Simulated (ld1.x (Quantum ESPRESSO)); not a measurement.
# Configuration tests for iron (ultrasoft)

* Element: iron (Fe)
* Generator: ld1.x (Quantum ESPRESSO) 7.5
* Type: ultrasoft
* Functional: PBE
* Relativity: scalar-relativistic
* Frozen core: [Ne]
* Valence charge: 16
* Reference configuration: 3s2 3p6 3d6.5 4s1.5 4p0
* Partial waves: 3s (bound): rcut 1.10, rcutus 1.45 bohr; 4s (bound): rcut 1.10, rcutus 1.45 bohr; 3p (bound): rcut 1.60, rcutus 1.75 bohr; 4p (bound, empty): rcut 1.60, rcutus 1.75 bohr; 3d (bound): rcut 1.00, rcutus 1.40 bohr; 3d channel at 0.05 Ry: rcut 1.00, rcutus 1.40 bohr
* Local potential: all-electron potential smoothed inside 1.25 bohr (lloc = -1)
* Core correction: a·sin(br)/r model core inside 1.25 bohr
* Augmentation charge: PSQ, radius 1.10 bohr

Energies are relative to the spin-unpolarised reference configuration 3s2 3p6 3d6.5 4s1.5 4p0; without spin polarisation the order of configurations can differ from experiment. Not all tests gave a result: 1 of 7 tests not solved or not reliable. Left out of the table: 3s2 3p6 3d4 4s0 4p0 (solver errors, printed error -1192 eV).

Its overlap operator is not positive definite in a basis up to 400 Ry (lowest eigenvalue p -64.50), so the file is unfit for use: the generalised eigenproblem breaks down once the basis is large enough, and its test numbers describe a broken file.

| valence configuration | charge | ΔE all-electron (eV) | error AE − PS (meV) |
| --- | --- | --- | --- |
| 3s2 3p6 3d6 4s2 4p0 | 0 | 0.727 | -9.8 |
| 3s2 3p6 3d6 4s1 4p0 | +1 | 9.456 | -6.7 |
| 3s2 3p6 3d6 4s0 4p0 | +2 | 25.659 | -6.1 |
| 3s2 3p6 3d5 4s2 4p0 | +1 | 14.934 | -144 |
| 3s2 3p6 3d6 4s0 4p2 | 0 | 9.182 | +458 |
| 3s1 3p6 3d6 4s2 4p0 | +1 | 102.606 | -284 |

Levels in the configuration 3s2 3p6 3d6 4s0 4p2:

```tsv
level	all-electron (eV)	pseudo (eV)
3s	-97.274	-95.213
3p	-63.306	-61.319
3d	-10.639	-8.940
4p	-2.762	-2.571
```

These tests converged, but a pseudo level misses the all-electron one widely, so the file describes the atom poorly there or has found another state: 3s2 3p6 3d6 4s0 4p0: empty 4p by 2.3 eV (a node warning on the way).

The ghost test of this file was not conclusive.

Run time: the calculation behind this took 2.2 s on one thread (processor not recorded).
